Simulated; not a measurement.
Cr(III)(chelate)3: PBE-D4/def2-TZVP single points on relaxed structures, gas phase. HOMO and LUMO are taken over both spins. Binding counts from free atoms in the multiplicity of their measured ground term, without zero-point energy. Names give formal oxidation states. The structures are stationary points that may keep the symmetry of their start.

```
                              species  atoms    state         geometry  HOMO (eV)  LUMO (eV)  gap (eV)  binding per atom (eV)  point group (within 0.1 Å)
                  Cr(OAc)3 (C6H9CrO6)     22  quartet  PBE-D4/def2-SVP      -5.43      -2.67      2.76                   4.84                          C3
fac-Cr(formylacetonate)3 (C12H15CrO6)     34  quartet  PBE-D4/def2-SVP      -4.65      -2.97      1.69                   4.91                          C3
        Cr(3-Clacac)3 (C15H18Cl3CrO6)     43  quartet  PBE-D4/def2-SVP      -4.74      -3.14      1.60                   4.76                           –
        mer-Cr(acnac)3 (C15H24CrN3O3)     46  quartet  PBE-D4/def2-SVP      -3.83      -2.39      1.44                   4.68                           –
            fac-Cr(maa)3 (C15H21CrO9)     46  quartet  PBE-D4/def2-SVP      -4.48      -2.45      2.03                   4.81                           –
```

The gap (eV) runs from 1.44 (mer-Cr(acnac)3) to 2.76 (Cr(OAc)3).

Run times: 18 of the runs behind this (inputs of 22 to 46 atoms) took 4.2 to 39 s of wall time each (median 14 s), on one NVIDIA H100 GPU, with 2 to 4 threads of AMD EPYC 7R13. Among them: PBE-D4/def2-TZVP single point (8 runs), 4.2 to 21 s each; PBE-D4/def2-SVP relaxation (5 runs), 20 to 39 s each. This isn't a like-for-like benchmark. The hosts and some GPUs were shared with other jobs. The program was a development build.
